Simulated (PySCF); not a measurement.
A species of formula C3H6F3NSi has this rotational fingerprint, computed with PBE0-D3(BJ)/def2-SVP geometry optimisation, gas phase (PySCF):

| Item | Value |
| --- | --- |
| Rotational constants | A = 4581, B = 656.5, C = 651.9 MHz |
| Dipole components | \|μa\| = 0.73 D, \|μb\| = 0.38 D, \|μc\| = 1.23 D |
| Inertial defect | -104.92 u·Å² |
| κ | -1.00 |

Question: Which candidate fits, each taken in the one conformer that was computed?
A. `[CH2:1]=[N:2][Si@@H:3]([CH3:4])[C:5]([F:6])([F:7])[F:8]` with C1–N2–Si3–C4 125°
B. `[CH2:1]=[C:2]([SiH2:3][NH2:4])[C:5]([F:6])([F:7])[F:8]` with C1–C2–Si3–N4 21°, C2–Si3–N4–H 71° and -147°
C. `[F:1][C:2]([F:3])([F:4])[CH2:5]/[CH:6]=[N:7]\[SiH3:8]` with C2–C5–C6–N7 135°
D. `[NH2:1][SiH2:2][CH2:3][C:4]([F:5])=[C:6]([F:7])[F:8]` with H–N1–Si2–C3 -62° and 158°, N1–Si2–C3–C4 52°, Si2–C3–C4–F5 58°
E. `[F:1][C:2]([F:3])=[C:4]([F:5])[CH2:6][NH:7][SiH3:8]` with C2–C4–C6–N7 -114°, C4–C6–N7–Si8 -79°
F. `[F:1][C:2]([F:3])([F:4])[CH2:5]/[CH:6]=[N:7]/[SiH3:8]` with C2–C5–C6–N7 132°

Answer: F. It is FC(F)(F)C/C=N/[SiH3], a near-prolate asymmetric top, point group C1. The candidates at the same level (rigid rotor, commonest isotopes):

```csv
SMILES,A (MHz),B (MHz),C (MHz),μa (D),μb (D),μc (D),Δ (u·Å²),point group,rotor
C=N[Si@@H](C)C(F)(F)F,2292,1293,1022,2.74,0.94,1.15,-116.93,C1,asymmetric top
N[SiH2]CC(F)=C(F)F,2707,957.2,885.6,1.36,0.69,0.28,-144.03,C1,near-prolate asymmetric top
FC(F)(F)C/C=N/[SiH3],4581,656.5,651.9,0.73,0.38,1.23,-104.92,C1,near-prolate asymmetric top
FC(F)=C(F)CN[SiH3],3694,817.7,711.7,0.05,1.45,0.05,-44.71,C1,near-prolate asymmetric top
C=C([SiH2]N)C(F)(F)F,3060,1068,941.5,3.12,1.28,0.48,-101.61,C1,asymmetric top
FC(F)(F)C/C=N\[SiH3],3802,757.9,723.2,0.36,0.49,1.50,-100.91,C1,near-prolate asymmetric top
```

`C=N[Si@@H](C)C(F)(F)F` has B 97 % too high; `FC(F)=C(F)CN[SiH3]` has B 25 % too high; `C=C([SiH2]N)C(F)(F)F` has B 63 % too high; `N[SiH2]CC(F)=C(F)F` has B 46 % too high; `FC(F)(F)C/C=N\[SiH3]` has A 17 % too low. No structure here is proved a minimum.

Timing: 6 timed runs behind this (PBE0-D3(BJ)/def2-SVP geometry optimisation; inputs of 14 atoms) took 75 s to 7 min of wall time each (median 2.7 min), on one thread of various Arm Neoverse and Intel Xeon processors. The hosts were shared, so the times are rough.
